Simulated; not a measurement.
The numbers below are computed, except where a source is named.
All-electron atom: Bi2+ in [Hg] 6p1. Level of theory: Dirac Kohn-Sham, PBEsol, spin-unpolarised, spherical densities, finite nucleus; open shells fill j = l - 1/2 first; Fermi nuclear charge, rms radius 5.5211 fm (a radial shooting solver on a logarithmic mesh with Libxc functionals).

Unscreened Slater integrals over Kohn-Sham orbitals (hartree). Large and small components are both included. Empty in this configuration: 6p3/2.

F0(6p1/2,6p1/2): 0.37068
F0(6p1/2,6s1/2): 0.39800
G1(6p1/2,6s1/2): 0.26698
F0(6p1/2,5d5/2): 0.44945
G3(6p1/2,5d5/2): 0.061120
F0(6p1/2,5d3/2): 0.45169
G1(6p1/2,5d3/2): 0.067817
F0(6p1/2,6p3/2): 0.35079
G2(6p1/2,6p3/2): 0.18585
F0(6s1/2,6s1/2): 0.43465
F0(6s1/2,5d5/2): 0.51161
G2(6s1/2,5d5/2): 0.11117
F0(6s1/2,5d3/2): 0.51499
G2(6s1/2,5d3/2): 0.10133
F0(6s1/2,6p3/2): 0.37238
G1(6s1/2,6p3/2): 0.22144
F0(5d5/2,5d5/2): 0.72428
F2(5d5/2,5d5/2): 0.37891
F4(5d5/2,5d5/2): 0.25332
F0(5d5/2,5d3/2): 0.73641
F2(5d5/2,5d3/2): 0.38503
G2(5d5/2,5d3/2): 0.38434
G4(5d5/2,5d3/2): 0.25713
F0(5d5/2,6p3/2): 0.41103
F2(5d5/2,6p3/2): 0.12956
G1(5d5/2,6p3/2): 0.048191
G3(5d5/2,6p3/2): 0.041789
F0(5d3/2,5d3/2): 0.74929
F2(5d3/2,5d3/2): 0.39227
F0(5d3/2,6p3/2): 0.41276
F2(5d3/2,6p3/2): 0.12528
G1(5d3/2,6p3/2): 0.042561
G3(5d3/2,6p3/2): 0.038036
F0(6p3/2,6p3/2): 0.33463
F2(6p3/2,6p3/2): 0.18302

Run time: the calculation behind this needed 0.23 s of wall time on one thread (processor not recorded).
